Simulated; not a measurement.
Isolated molecules relaxed with PBE0-D4/def2-TZVP; ΔE leaves out vibrations. CBS: MP2 limit from def2 TZ/QZ plus the TZ coupled-cluster correction, frozen cores. DFT in def2-TZVPP. Each species was taken in one conformer, which may not be the lowest.

Reaction (isomerisation): `OC1(O)CB1F` → `CC(=O)OBF`

```
      level  ΔE (kJ/mol)
    r2SCAN0       -336.5
HF/def2-SVP       -387.6
```

Question: What does CCSD(T)/CBS give? (Best estimate.)

Answer: the program gave: -337.6 kJ/mol. The listed levels differ from it by 1.1, -50.0 kJ/mol.

Largest T1 diagnostic among the species: 0.015.

At CCSD(T), def2-SVP lies −30.1 kJ/mol from the extrapolated value and def2-TZVPP −7.0 kJ/mol. In def2-TZVPP, CCSD(T) changes the Hartree–Fock value by +40.9 kJ/mol (the triples alone add +0.9 kJ/mol) and MP2 changes it by +41.1 kJ/mol. From PBE to PBE0 (25 % exact exchange), in def2-TZVPP and without D4, ΔE moves by −3.5 kJ/mol.

CCSD(T)/CBS has its own doubt, a few kJ/mol and more with outer-core shells, so smaller differences from it don't rank the levels.

Wall times of runs on species here (10 atoms): PBE0-D4/def2-TZVPP single point (2 runs), 1.9 to 2.5 s each; CCSD(T)/def2-TZVPP single point (2 runs), 2.4 to 3.1 min each. They ran on 4 threads of Arm Neoverse V1 or Arm Neoverse V2. The hosts were shared, so the times are rough. The program was a development build.
